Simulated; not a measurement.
C2H5FSSi can be A, `C=C(F)S[SiH3]`, or B, `C=C(F)[SiH2]S`.

Calculated with an electronic-structure code (gas phase, PBE0-D4/def2-TZVP geometries, no zero-point term in ΔE). CCSD(T)/CBS is the MP2 limit (def2-TZVPP, def2-QZVPP) plus CCSD(T) − MP2 in def2-TZVPP, frozen cores. Functionals use def2-TZVPP. B3LYP here is the variant with VWN-RPA as its local correlation; programs differ in this. Each species was taken in one conformer, which may not be the lowest.

Task: Which isomer does CCSD(T)/CBS put lower? Give the gap. (Best estimate.)

Result: Computed: B, by 41.2 kJ/mol.

Task: Give E(B) − E(A) in kJ/mol with B2PLYP, HF/def2-TZVPP, ωB97M-V, MP2/def2-TZVPP, CCSD/def2-TZVPP, B3LYP-D4, CCSD(T)/def2-TZVPP. (Estimate.)

Result: Computed: B2PLYP -38.9, HF/def2-TZVPP -45.6, ωB97M-V -39.7, MP2/def2-TZVPP -37.2, CCSD/def2-TZVPP -42.5, B3LYP-D4 -37.7, CCSD(T)/def2-TZVPP -40.3. None reverses the order clearly.

Largest T1 diagnostic: 0.013.

In def2-TZVPP, CCSD(T) changes the Hartree–Fock value by +5.3 kJ/mol (the triples alone add +2.2 kJ/mol) and MP2 changes it by +8.4 kJ/mol.

Wall times of runs on species here (10 atoms): PBE0-D4/def2-TZVPP single point (2 runs), 1.1 to 3.1 s each; CCSD(T)/def2-TZVPP single point (2 runs), 35 s to 2.2 min each. They ran on 4 threads of AMD EPYC 9R45 or Arm Neoverse V1. The hosts were shared, so the times are rough. The program was a development build.
